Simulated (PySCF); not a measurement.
Magnetic susceptibility: SMILES N#CC1(C#N)CCO1, C$_{5}$H$_{4}$N$_{2}$O

Geometry:
```csv
atom,x (Å),y (Å),z (Å)
N1,2.095,1.926,-0.896
C2,1.464,1.097,-0.428
C3,0.624,0.052,0.136
C4,1.456,-1.095,0.465
N5,2.081,-2.018,0.712
C6,-0.640,-0.281,-0.696
C7,-1.401,0.226,0.532
O8,-0.185,0.502,1.233
H9,-0.750,0.314,-1.599
H10,-0.758,-1.338,-0.922
H11,-1.986,1.136,0.380
H12,-2.000,-0.522,1.058
```

Method: GIAO wB97X-D/pcSseg-1 magnetisability, rotational g tensor and spin-rotation constants, non-relativistic, gas phase in PySCF. Geometry: GFN2-xTB.

Task: How diamagnetic is it, and how anisotropic?

Result: Isotropic -936 × 10⁻³⁰ J/T², or -56.4 × 10⁻⁶ cm³/mol; principal values -1021, -936, -852 × 10⁻³⁰ J/T², anisotropy 146 × 10⁻³⁰ J/T² (root of half the summed squared differences of the principal values). The susceptibility is in cgs units.

Task: Split it along the inertial axes a, b, c into diamagnetic and paramagnetic parts about the centre of mass, with the quadrupole moment.

Result: 
| axis | χ (10⁻⁶ cm³/mol) | diamagnetic (10⁻⁶ cm³/mol) | paramagnetic (10⁻⁶ cm³/mol) | summed x² of all electrons (Å²) | quadrupole Θ (D Å) |
| --- | --- | --- | --- | --- | --- |
| a | -61.2 | -537.0 | 475.8 | 106.7 | +5.36 |
| b | -51.3 | -585.3 | 534.0 | 95.3 | -11.19 |
| c | -56.7 | -857.0 | 800.4 | 31.3 | +5.83 |

Anisotropies 2χaa − χbb − χcc = -14.4 and 2χbb − χaa − χcc = +15.2 × 10⁻⁶ cm³/mol. Θ is traceless in Buckingham's convention.

Task: And the rotational g tensor?

Result: 
```tsv
axis	rotational constant (GHz)	g	nuclear part	electronic part
a	2.5100	-0.0344	0.5267	-0.5611
b	2.3492	-0.0323	0.5570	-0.5894
c	1.4802	-0.0236	0.5330	-0.5566
```
Asymmetric top; isotopes 12C, 1H, 14N, 16O; no vibrational averaging.

Run time: the PySCF run behind this (12 atoms in its input) needed 34 s on one thread of Arm Neoverse V1, with a peak memory of 0.78 GiB. The host was shared with other jobs, which can slow a run.
